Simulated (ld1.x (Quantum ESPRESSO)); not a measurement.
# Pseudopotential generation for Cm: ultrasoft, LDA (PZ), fully relativistic.

ld1.x (Quantum ESPRESSO) 7.5 input, shortened:

```
&input
   title='Cm', zed=96., rel=2, dft='PZ', iswitch=3,
   config='[Rn] 5f7 6d1 7s1 7p1', rel_dist='average'
 /
 &inputp
   pseudotype=3, tm=.true., lloc=-1, rcloc=1.90,
   nlcc=.false.,
   which_augfun='PSQ', rmatch_augfun_nc=.true.
 /
8
6S  1  0   2.00   0.00  1.75  2.20  0.0
7S  2  0   1.00   0.00  1.75  2.20  0.0
6P  2  1   6.00   0.00  2.60  2.85  0.0
7P  3  1   1.00   0.00  2.60  2.85  0.0
6D  3  2   1.00   0.00  3.45  3.95  0.0
6D  3  2   0.00   1.05  3.45  3.95  0.0
5F  4  3   7.00   0.00  1.00  1.25  0.0
5F  4  3   0.00   1.20  1.00  1.25  0.0
 &test
   configts(1)='5f7 6s2 6p6 6d1 7s1 7p1'
 /
```

Open shells are filled in proportion to 2j + 1 (rel_dist='average').

Q: Does the generator finish with these settings?

A: No. ld1.x (Quantum ESPRESSO) 7.5 stopped with "find_q: problem finding q": no Bessel wave vectors were found that match the logarithmic derivative at the chosen radius.

Time and hardware: the run behind this lasted 0.36 s of wall time on one thread (processor not recorded).
